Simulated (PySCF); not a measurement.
Ga(NCO)(OH)2 (CH2GaNO3), SMILES O=C=[N][Ga]([OH])[OH]. Atoms are numbered in the order given.

```xyz
8

Ga    -0.0007     0.7029     0.0000
N      0.0352    -1.1125     0.0000
C      0.0131    -2.3152     0.0000
O     -0.0034    -3.4899     0.0000
O     -1.5308     1.5822     0.0000
H     -2.3005     0.9983     0.0000
O      1.4979     1.6346     0.0000
H      2.2867     1.0769     0.0000
```

Geometry optimised at r2SCAN-D4/def2-SVP. The values are those of a single conformer.

Method: PySCF with CAM-B3LYP/def2-TZVP.

ESP charges are fitted to the potential on shells at 1.4 to 2.0 van der Waals radii. Atomic charges (e):

| atom | IAO | Löwdin | Mulliken | ESP fit | meta-Löwdin |
|---|---|---|---|---|---|
| Ga1 | 1.20 | 0.14 | 0.60 | 1.18 | 1.07 |
| N2 | -0.58 | 0.04 | -0.28 | -0.84 | -0.49 |
| C3 | 0.55 | -0.35 | [?] | 0.76 | 0.51 |
| O4 | -0.39 | 0.16 | [?] | -0.43 | -0.38 |
| O5 | -0.75 | -0.18 | -0.52 | -0.72 | -0.70 |
| H6 | 0.36 | 0.18 | [?] | 0.38 | 0.35 |
| O7 | -0.75 | -0.18 | -0.52 | -0.73 | -0.70 |
| H8 | 0.36 | 0.18 | [?] | 0.39 | 0.35 |

Problem. Some entries are withheld; supply them. (An estimate is asked for; the answer gives what the named calculation found.)

Solution. 
- C3, Mulliken: 0.30
- O4, Mulliken: -0.23
- H6, Mulliken: 0.32
- H8, Mulliken: 0.32
